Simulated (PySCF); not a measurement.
Lr⁺: excitation energy

Lr⁺ [Rn] 5f14 7s2 (1S) → Lr⁺ [Rn] 5f13 6d1 7s2 (high-spin determinant), as a difference of total energies. Computed with PySCF 2.14 in cc-pVDZ-X2C, with scalar relativity by spin-free X2C-1e. Correlated levels: valence: [Xe] 4f14 5d10 frozen. The calculations carry no spin-orbit coupling.

| method | excitation energy (eV) |
| --- | --- |
| UHF | 10.803 |
| MP2 (valence) | 13.330 |
| SCS-MP2 (valence) | 13.018 |
| CCSD (valence) | 12.392 |
| CCSD(T) (valence) | 12.392 |

How much does correlation contribute at CCSD(T) (valence)?

12.392 − (10.803) = 1.589 eV, measured against UHF.

A first-order spin-orbit estimate (lowest level to lowest level, LS coupling) adds -0.732 eV.

One determinant can mix LS terms or lose the atom's symmetry, so its energy needn't be that of a pure term.
